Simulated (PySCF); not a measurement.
This PySCF input asks for the NMR shieldings of `[SiH3][NH][GaH-]1[Cl+][GaH2-][Cl+]1`, Cl$_{2}$Ga$_{2}$H$_{7}$NSi; the geometry comes from GFN2-xTB.

```python
import basis_set_exchange as bse
import numpy as np
from pyscf import gto, dft
from pyscf.prop import nmr

atoms = """
Si   -2.046326    0.124110   -0.997614
N    -1.253295   -1.080073   -0.010489
Ga    0.499247   -1.115930    0.531823
Cl    1.187322    0.979636    1.133086
Ga    2.207523    1.188063   -0.879283
Cl    1.838036   -1.001450   -1.317167
H    -3.034064   -0.588171   -1.812598
H    -2.690595    1.139830   -0.148724
H    -0.987406    0.751567   -1.813667
H    -1.895680   -1.742678    0.405007
H     1.058487   -2.158191    1.510082
H     1.384315    2.108939   -1.813806
H     3.728049    1.394835   -0.646321
"""
names = dict.fromkeys(["Si", "N", "Ga", "Cl", "H"], "pcSseg-1")
basis = {el: gto.basis.parse(bse.get_basis(n, elements=[el], fmt="nwchem")) for el, n in names.items()}
mol = gto.M(atom=atoms, basis=basis, charge=0, verbose=0)
mf = dft.RKS(mol, xc="PBE0")
mf.grids.level = 2
mf.grids.alignment = dft.numint.BLKSIZE   # the property module wants whole blocks of grid points
mf.conv_tol = 1e-9
mf.kernel()

calc = nmr.RKS(mf)   # GIAO
C = mf.mo_coeff
Co = C[:, mf.mo_occ > 0]
resp = mf.gen_response(singlet=True, hermi=2)
def vind(x):   # induced exchange potential for any number of trial vectors
    d = np.einsum("pi,xij,qj->xpq", C, 2 * x.reshape(-1, C.shape[1], Co.shape[1]), Co, optimize=True)
    return np.einsum("xpq,pi,qj->xij", resp(d - d.transpose(0, 2, 1)), C, Co, optimize=True).ravel()
mo1, _ = nmr.rhf.solve_mo1(calc, with_cphf=vind)
sigma = calc.kernel(mo1)
for i, s in enumerate(sigma):   # ppm
    w = np.linalg.eigvalsh((s + s.T) / 2)
    print("%2d %-2s iso %8.1f  s11 %8.1f  s22 %8.1f  s33 %8.1f" % (i, mol.atom_pure_symbol(i), w.mean(), *w))
```

Task: What does it print?

Result: 
```
 0 Si iso    402.0  s11    362.1  s22    382.7  s33    461.0
 1 N  iso    237.5  s11    197.0  s22    239.9  s33    275.6
 2 Ga iso   1450.8  s11   1299.6  s22   1312.6  s33   1740.2
 3 Cl iso    920.6  s11    754.6  s22    944.7  s33   1062.5
 4 Ga iso   1434.0  s11   1282.7  s22   1341.6  s33   1677.8
 5 Cl iso    922.6  s11    752.8  s22    947.8  s33   1067.1
 6 H  iso     26.7  s11     22.7  s22     24.3  s33     33.1
 7 H  iso     26.6  s11     22.7  s22     24.2  s33     32.7
 8 H  iso     26.4  s11     21.7  s22     28.2  s33     29.2
 9 H  iso     31.1  s11     22.0  s22     27.4  s33     43.9
10 H  iso     26.6  s11     19.8  s22     20.4  s33     39.7
11 H  iso     26.1  s11     19.7  s22     21.4  s33     37.3
12 H  iso     26.4  s11     20.2  s22     20.3  s33     38.5
```

These numbers come from an equivalent density-fitted implementation of the same equations, which agrees with the script to about 0.01 ppm for H and up to a few tenths of a ppm for heavy atoms, so last digits may differ.

Relativistic effects, spin–orbit coupling among them, are left out; they matter for Ga and for the light atoms bonded to it.

Size and cost of the density-fitted run: 206 basis functions, 48 s wall time on 1 thread of an Arm Neoverse V1, shared host; peak memory 1.1 GiB.
